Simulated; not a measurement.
Results of a calculation; reference values are marked as such.
Charge is removed step by step from the 4f7/2 level of neutral moscovium, starting from [Xe] 4f(5/2: 6, 7/2: 8) 5d10 5f14 6s2 6p6 6d10 7s2 7p3. Code: a radial shooting solver on a logarithmic mesh with Libxc functionals. Model: Dirac Kohn-Sham, PBEsol, spin-unpolarised, spherical densities, finite nucleus; open shells fill j = l - 1/2 first; Fermi nuclear charge, rms radius 6.1 fm (estimated from 0.836 A^(1/3) + 0.57 fm).

| removed (e) | E - E(0) (eV) | eigenvalue (eV) | E minus straight line (eV) |
|---|---|---|---|
| 0 | 0.000 | -1100.1 | 0.000 |
| 0.125 | 137.90 | -1106.4 | -2.797 |
| 0.25 | 276.59 | -1112.7 | -4.806 |
| 0.375 | 416.08 | -1119.1 | -6.021 |
| 0.5 | 556.36 | -1125.5 | -6.437 |
| 0.625 | 697.45 | -1131.9 | -6.048 |
| 0.75 | 839.34 | -1138.4 | -4.849 |
| 0.875 | 982.06 | -1145.0 | -2.834 |
| 1 | 1125.6 | -1151.6 | 0.000 |

Removing the whole electron costs 1125.6 eV by Delta-SCF, against 1100.1 eV from minus the eigenvalue at the starting occupation. Slater's transition state (half an electron removed) gives 1125.5 eV. Integrating minus the eigenvalue over the occupation (Janak's theorem) gives 1125.6 eV. The mean slope of the eigenvalue, de/dn, is 51.5 eV per electron.

Time and hardware: 9 timed runs behind this needed 0.22 to 0.24 s of wall time each (median 0.23 s), on one thread (processor not recorded).
